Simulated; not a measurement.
Cost and result for the atomization energy of `N=[CH][AlH][NH2]` (9 atoms, 8 bonds).

| atom | x (Å) | y (Å) | z (Å) |
| --- | --- | --- | --- |
| N1 | 1.774 | -1.066 | 1.029 |
| C2 | 0.858 | -0.182 | 0.919 |
| Al3 | -0.243 | -0.324 | -0.714 |
| N4 | -1.525 | 0.871 | -0.953 |
| H5 | 2.320 | -0.954 | 1.889 |
| H6 | 0.727 | 0.586 | 1.701 |
| H7 | -0.022 | -1.449 | -1.798 |
| H8 | -2.143 | 0.893 | -1.748 |
| H9 | -1.747 | 1.626 | -0.324 |

The species carries charge 0 and has multiplicity 1. The geometry is a stationary point of PBE0-D4/def2-TZVP. It is one conformer, not always the lowest. Program: an electronic-structure code. All runs use 2 threads of an Arm Neoverse V2 on a shared host. Times are those of one run each, without the atoms' runs, and a repeat can differ threefold. Electronic energies, without spin–orbit coupling; frozen cores. CCSD(T)/CBS adds CCSD(T) − MP2 in def2-TZVPP to the MP2 limit, and its time is that of the two runs behind it. T1 = 0.012; the RHF reference is unstable towards UHF. HSE06 is the plane-wave form, built on full-range PBE exchange.

CCSD(T)/CBS is a level of theory with its own doubt, some kJ/mol a heavy atom from the limit and from the frozen cores, so smaller differences don't rank the functionals.

| level | functions | wall time |
| --- | --- | --- |
| PBE-D4/def2-TZVPP (with forces) | 205 | 2 s |
| PBE0-D4/def2-TZVPP | 205 | 2.1 s |
| CCSD(T)/def2-SVP | 85 | 2.1 s |
| BHLYP-D4/def2-TZVPP | 205 | 2.2 s |
| HSE06-D4/def2-TZVPP | 205 | 2.5 s |
| CAM-B3LYP-D4/def2-TZVPP | 205 | 2.5 s |
| r2SCANh-D4/def2-TZVPP | 205 | 4.2 s |
| PBE-QIDH/def2-TZVPP | 205 | 4.3 s |
| r2SCAN-D4/def2-TZVPP (with forces) | 205 | 4.4 s |
| ωB97M-V/def2-TZVPP (with forces) | 205 | 9 s |
| MP2/def2-QZVPP | 391 | 15 s |
| CCSD(T)/def2-TZVPP | 205 | 49 s |
| CCSD(T)/CBS(def2) | – | 64 s |

(1) What atomization energy does each give, and how far from CCSD(T)/CBS? (Best estimate.)

Results:

(1) The calculation gave: 
```
                             level  atomization (kJ/mol)  difference from CCSD(T)/CBS  per bond
   PBE-D4/def2-TZVPP (with forces)                3190.1                         70.6       8.8
                PBE0-D4/def2-TZVPP                3105.6                        -13.9      -1.7
                  CCSD(T)/def2-SVP                2898.9                       -220.6     -27.6
               BHLYP-D4/def2-TZVPP                3014.6                       -104.9     -13.1
               HSE06-D4/def2-TZVPP                3108.4                        -11.1      -1.4
           CAM-B3LYP-D4/def2-TZVPP                3143.4                         23.9       3.0
             r2SCANh-D4/def2-TZVPP                3074.7                        -44.8      -5.6
               PBE-QIDH/def2-TZVPP                3063.9                        -55.6      -7.0
r2SCAN-D4/def2-TZVPP (with forces)                3102.1                        -17.4      -2.2
  ωB97M-V/def2-TZVPP (with forces)                3135.3                         15.8       2.0
                    MP2/def2-QZVPP                3119.8                          0.3       0.0
                CCSD(T)/def2-TZVPP                3015.9                       -103.6     -13.0
                 CCSD(T)/CBS(def2)                3119.5                          0.0       0.0
```

From PBE to PBE0 (25 % exact exchange), in def2-TZVPP and without D4, the atomization energy moves by −82.3 kJ/mol: exact exchange takes away binding that semilocal exchange gives to molecules. At CCSD(T), def2-SVP lies −220.7 kJ/mol from the extrapolated value and def2-TZVPP −103.6 kJ/mol: correlation converges slowly with the basis, and small sets miss more of it in the bonded molecule than in its fragments. In def2-TZVPP, CCSD(T) changes the Hartree–Fock value by +910.5 kJ/mol (the triples alone add +55.3 kJ/mol) and MP2 changes it by +952.1 kJ/mol; breaking electron pairs costs correlation energy, which Hartree–Fock lacks.
